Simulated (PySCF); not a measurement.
## Fr (francium, neutral) across methods

[Rn] 7p1, 2P determinant (an excited configuration). All numbers are calculated (PySCF 2.14, the spin-free X2C one-electron Hamiltonian (Gaussian nucleus), in aug-cc-pVTZ-X2C (10s9p7d4f, 100 functions)).

```
method  E (hartree)  mean ε 6p β (eV)  mean ε 6p α (eV)  mean ε 7p α (eV)  Σ⟨r²⟩ (bohr²)   ⟨S²⟩
r2SCAN    -24262.61           -14.069           -14.069            -1.431          134.0  0.750
   PBE    -24262.86           -13.602           -13.628            -1.479          132.7  0.750
   LDA    -24248.59           -13.778           -13.802            -1.443          132.0  0.750
  PBE0    -24262.47           -15.037           -15.065            -1.740          134.7  0.750
```

(1) Estimate the same row for UHF.

Spin-orbit coupling, absent here, splits the open shell strongly.

Answers

(1) E (hartree) = -24255.98635; mean ε 6p β (eV) = -18.308; mean ε 6p α (eV) = -18.342; mean ε 7p α (eV) = -2.236; Σ⟨r²⟩ (bohr²) = 147.9; ⟨S²⟩ = 0.750.
